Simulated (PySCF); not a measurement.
Values are calculated unless marked as measured or tabulated.
**CH8GeNO2Si**

CH8GeNO2Si is a small molecule (built as: Ge site whose three back bonds go to CH2SiH3, OH, OH; end group NH), neutral, doublet. The structure, one conformer, was relaxed in the gas phase by PBE0-D3(BJ)/def2-SVP. No frequency run checks that it is a minimum.

SMILES: [NH][Ge]([OH])([OH])[CH2][SiH3]

```xyz
14

Ge   -1.027   -0.175   -0.086
C     0.665    0.324   -0.876
Si    2.113    0.247    0.334
O    -0.741   -0.407    1.654
O    -1.615   -1.723   -0.718
N    -2.401    1.039   -0.388
H     0.841   -0.371   -1.713
H     0.587    1.337   -1.303
H     2.260   -1.124    0.902
H     1.930    1.236    1.436
H     3.372    0.589   -0.401
H    -1.188   -1.189    1.996
H    -2.504   -1.634   -1.080
H    -2.295    1.839    0.255
```
Atoms count from 1 in this order.

EPR values by unrestricted B3LYP, IGLO-III on C N O Si, def2-TZVP-core on Ge, pcH-1 on H (-core: s and p functions uncontracted, three tight s functions added).

(1) Predict g and the largest hyperfine couplings. Where does the spin sit?

(2) How do the isotropic couplings move with BHandHLYP?

Results:

(1) g = 2.0021, 2.0027, 2.0078. The spin sits on N6 (103 %, bonded to 1 Ge + 1 H) by Mulliken populations.
```
atom  isotope  isotropic (MHz)  dipolar, principal values (MHz)
  N6      14N             27.0               -42.3, -41.0, 83.3
 H14       1H            -57.6                -51.5, -8.5, 60.0
 Ge1     73Ge             17.4                  -0.6, -0.4, 1.0
  C2      13C              8.6                  -2.8, -2.6, 5.4
  O4      17O             -1.5                   -5.2, 2.5, 2.7
 H11       1H              5.0                  -0.5, -0.4, 0.9
```

(2) N6 27.0 to 36.4 MHz, H14 -57.6 to -66.2 MHz, Ge1 17.4 to 20.6 MHz, C2 8.6 to 8.8 MHz.

Hyperfine couplings lack scalar relativity, which matters from Cu on.

The 2 runs behind this took 10 min in all, one thread each of Arm Neoverse V1 on a shared host, launched as `OMP_NUM_THREADS=1 python cluster_run.py task.json out`.
